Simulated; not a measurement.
Molecular dynamics of FGeH$_{4}$

Input file:

```yaml
crystal:
  periodic: [false, false, false]
  atoms:
    - { symbol: F, position_ang: [-1.3608, -0.1806, -1.0606] }
    - { symbol: Ge, position_ang: [0.3245, 0.0077, 0.1469] }
    - { symbol: H, position_ang: [-0.2621, -0.4205, -1.2592] }
    - { symbol: H, position_ang: [-0.1073, 1.435, 0.354] }
    - { symbol: H, position_ang: [1.8283, -0.0277, 0.6547] }
    - { symbol: H, position_ang: [-0.4226, -0.8139, 1.1642] }
magnetization:
  spin_polarized: true
  initial_magnetization: 1
basis:
  gaussian: { orbitals: def2-SVP }
hamiltonian:
  xc: b3lyp
  dispersion: d4
md:
  timestep: 0.5
  n_steps: 150
  ensemble: nve
  temperature: 300.0
  initial_velocities: maxwell_boltzmann
  seed: 928652
```

Launched with:

```bash
$ dft run input.yaml --threads 1 --pin off --max-ram 2048MiB --backend cpu --events-out ev --progress --plain --runs-dir out
```

It starts from a rough guess of a transition structure, not a stationary point.

Output, in part (step lines, the closing report, with atoms numbered from 0):

```
md step     0: t =     0.00 fs  T =   300.0 K  F+E_penalty+E_count = -59289.23171940 eV  E_kin = 0.155112 eV  conserved = -59289.07660740 eV  (27 SCF iters)
md step     1: t =     0.50 fs  T =   306.9 K  F+E_penalty+E_count = -59289.23534586 eV  E_kin = 0.158671 eV  conserved = -59289.07667488 eV  (29 SCF iters)
md step     2: t =     1.00 fs  T =   334.9 K  F+E_penalty+E_count = -59289.24993871 eV  E_kin = 0.173153 eV  conserved = -59289.07678593 eV  (29 SCF iters)
md step     3: t =     1.50 fs  T =   380.5 K  F+E_penalty+E_count = -59289.27366808 eV  E_kin = 0.196741 eV  conserved = -59289.07692685 eV  (29 SCF iters)
md step     4: t =     2.00 fs  T =   439.3 K  F+E_penalty+E_count = -59289.30422114 eV  E_kin = 0.227145 eV  conserved = -59289.07707579 eV  (28 SCF iters)
[... lines left out ...]
Total energy: -59290.42519689 eV, -2178.8829374922 hartree
Atom 0 at    -2.504751    -0.502944    -2.275552 Å, force     2.853639    -0.077166     0.936552 eV/Å
Atom 1 at     0.623068     0.101948     0.480202 Å, force     0.026081     1.137077    -0.529231 eV/Å
Atom 2 at    -1.562227    -0.524168    -1.971881 Å, force    -2.806268     0.110535    -0.882127 eV/Å
Atom 3 at     1.385406     1.362219     1.044861 Å, force    -0.185813    -0.659156    -0.181913 eV/Å
Atom 4 at     1.255004    -0.555749    -0.763798 Å, force     0.147751    -0.064427     0.190944 eV/Å
Atom 5 at     0.005966    -0.824879     1.487876 Å, force    -0.035390    -0.446863     0.465775 eV/Å
Dipole moment:     0.454735    -0.022744     0.215638 e Å
```

The steps, from the saved trajectory:

```csv
time (fs),T (K),potential energy less start (eV),conserved less start (meV/atom)
0.0,300,0.000,0.00
2.5,507,-0.107,-0.10
5.0,873,-0.297,-0.08
7.5,1400,-0.569,-0.09
10.0,1798,-0.776,-0.29
12.5,1961,-0.862,-0.52
15.0,1685,-0.716,0.03
17.5,2008,-0.885,-0.33
20.0,1959,-0.856,0.28
22.5,2180,-0.975,-0.44
25.0,2018,-0.888,0.07
27.5,2488,-1.135,-0.64
30.0,2470,-1.123,-0.17
32.5,2489,-1.132,-0.09
35.0,2642,-1.212,-0.21
37.5,2656,-1.217,0.20
40.0,2872,-1.334,-0.58
42.5,2579,-1.178,0.08
45.0,2893,-1.344,-0.63
47.5,2876,-1.335,-0.51
50.0,2618,-1.198,0.05
52.5,2886,-1.340,-0.46
55.0,2779,-1.280,0.35
57.5,2913,-1.353,-0.34
60.0,2741,-1.262,-0.03
62.5,2909,-1.351,-0.30
65.0,2970,-1.385,-0.68
67.5,2525,-1.150,0.09
70.0,2805,-1.299,-0.56
72.5,2635,-1.206,0.18
75.0,2605,-1.193,-0.21
```

The run went to its last step. The conserved energy stayed within 0.71 meV per atom of its start (net change -0.21 meV per atom), so the integration is sound. The system heated up, since it started high on the potential surface and ran downhill. A run of 0.075 ps of so small a system gives no equilibrium averages.

The step under study would form F1–H3 and break F1–Ge2. These pairs go: F1–H3 1.14 → 0.99 Å, F1–Ge2 2.08 → 4.21 Å. In the last frame they stand as after the step (other bonds may differ from the relaxed reactants and products). Also parted: Ge2–H3 1.58 → 3.34 Å. It ends as FH + GeH3. Pairs count as bonded within 1.25 times the sum of covalent radii (0.12 Å more for H–H).

Last frame:

```xyz
6
Properties=species:S:1:pos:R:3
F -2.505 -0.503 -2.276
Ge 0.623 0.102 0.480
H -1.562 -0.524 -1.972
H 1.385 1.362 1.045
H 1.255 -0.556 -0.764
H 0.006 -0.825 1.488
```

Time of the run: 5.1 min on 1 thread of Arm Neoverse V2 (shared host), peak memory 0.16 GiB.
